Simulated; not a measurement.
The aim was a calculation of C2H5OS (SMILES [CH2]S(C)=O), doublet, geometry from GFN2-xTB with CCSD/3-21G.

The input:
Input:
```yaml
crystal:
  periodic: [false, false, false]
  atoms:
    - {symbol: C, position_ang: [1.16525674, -0.54297502, 0.90922291]}
    - {symbol: S, position_ang: [0.14934259, -0.10289399, -0.41483636]}
    - {symbol: C, position_ang: [-1.50488595, -0.46057734, 0.37933940]}
    - {symbol: O, position_ang: [0.22105396, 1.34343173, -0.60477129]}
    - {symbol: H, position_ang: [1.27605910, -1.59816656, 1.08077406]}
    - {symbol: H, position_ang: [2.01109037, 0.08626435, 1.11641323]}
    - {symbol: H, position_ang: [-1.61679546, 0.18611660, 1.24121374]}
    - {symbol: H, position_ang: [-1.51950128, -1.50492909, 0.66386570]}
    - {symbol: H, position_ang: [-2.27099045, -0.24912121, -0.35808836]}
basis:
  gaussian:
    orbitals: 3-21G.json
magnetization: {spin_polarized: true, initial_magnetization: 1}
correlation: {method: ccsd}
accuracy: tight
```
The basis file holds 3-21G in the JSON format of the Basis Set Exchange.

It wrote (shortened):

```
Error: YAML parse error: error: line 18 column 1: unknown variant `tight`, expected one of low, medium, high
  --> <input>:18:1
   |
16 | magnetization: {spin_polarized: true, initial_magnetization: 1}
17 | correlation: {method: ccsd}
18 | accuracy: tight
   | ^ unknown variant `tight`, expected one of low, medium, high
```

Q: Find the mistake and give the fix.

A: accuracy has a value that isn't offered. The program stops before any SCF cycle: `Error: YAML parse error: error: line 18 column 1: unknown variant 'tight', expected one of low, medium, high`. Mend: low, medium or high.
```diff
 correlation: {method: ccsd}
-accuracy: tight
```
The mended run converges to -548.39144 Eh.
